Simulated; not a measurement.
Ds I, configuration [Hg] 5f14 6p5 6d10 7s1 (a chosen configuration; the ground configuration is not known).

Method: Dirac Kohn-Sham, BLYP, spin-unpolarised, spherical densities, point nucleus; open shells fill j = l - 1/2 first; computed with a radial shooting solver on a logarithmic mesh with Libxc functionals.

Energy parts (eV):
part                       energy
total                 -1229818.72
kinetic                1757523.96
electron-nucleus      -3409385.47
Hartree                 440597.19
exchange-correlation    -18554.40

Orbitals (lengths in bohr, moments of r in powers of bohr; <r^-3> diverges for s and p1/2):
orbital  occ.  eigenvalue (eV)  <r^-3>
1s1/2       2        -183504.6       -
2s1/2       2        -36956.85       -
2p1/2       2        -35769.47       -
2p3/2       4        -25933.98   69070
3s1/2       2        -9837.376       -
3p1/2       2        -9312.345       -
3p3/2       4        -6943.014   18600
3d3/2       4        -6201.404    3367
3d5/2       6        -5789.711    2276
4s1/2       2        -2774.151       -
4p1/2       2        -2528.974       -
4p3/2       4        -1859.147    5403
4d3/2       4        -1500.711   953.2
4d5/2       6        -1391.128   621.6
4f5/2       6        -920.0861   168.0
4f7/2       8        -888.1065   152.7
5s1/2       2        -701.9527       -
5p1/2       2        -595.8083       -
5p3/2       4        -407.0674    1514
5d3/2       4        -259.0321   239.2
5d5/2       6        -232.2075   152.5
6s1/2       2        -120.0363       -
6p1/2       2         -83.5424       -
5f5/2       6         -59.5986   29.29
5f7/2       8         -54.2281   26.07
6p3/2       3         -46.3819   275.6
7s1/2       1          -8.2744       -
6d3/2       4          -7.8337   24.08
6d5/2       6          -5.3047   13.60

The highest occupied level is 6d5/2 at -5.305 eV. Summed over all electrons, <r^2> = 80.63 bohr^2, which gives a Langevin (diamagnetic) susceptibility term of -63.9 x 10^-6 cm^3/mol.

Run time: the run behind this needed 0.31 s of wall time on one thread (processor not recorded).
